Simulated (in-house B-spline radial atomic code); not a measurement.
Successive ionisation energies of radium; each step leads to the configuration of the next row (after the last: [Kr] 4d1). NIST's values go from ground level to ground level; the uncertainty of those that are theory runs from under 0.1 % in few-electron ions to several per cent in heavy many-electron ones. Computed with a B-spline radial code for spherical atoms: non-relativistic Hartree-Fock, average of the configuration, point nuclei.

This level leaves out relativity, spin-orbit splitting included, which matters for heavy ions.

```tsv
ion	configuration	ionisation energy (eV)	tabulated value (eV)	tabulated kind	computed minus tabulated (eV)	highest orbital	largest mean radius (bohr)
Ra46+	[Kr] 4d6	2488.0	2477	tabulated theory	11.0	4d	0.3522
Ra47+	[Kr] 4d5	?	?	tabulated theory	?	?	?
Ra48+	[Kr] 4d4	2625.2	2662	tabulated theory	-36.8	4d	0.34933
Ra49+	[Kr] 4d3	?	?	tabulated theory	?	?	?
Ra50+	[Kr] 4d2	2764.8	2806	tabulated theory	-41.2	4d	0.3465
```

(1) Fill in the row of Ra47+.

(2) Fill in the row of Ra49+.

## Answers

(1) ionisation energy (eV): 2556.3; tabulated value (eV): 2544; computed minus tabulated (eV): 12.3; highest orbital: 4d; largest mean radius (bohr): 0.35076.

(2) ionisation energy (eV): 2694.7; tabulated value (eV): 2731; computed minus tabulated (eV): -36.3; highest orbital: 4d; largest mean radius (bohr): 0.34791.

Cost: 6 timed runs behind this took 0.04 to 0.07 s of wall time each (median 0.06 s), on one thread (processor not recorded).
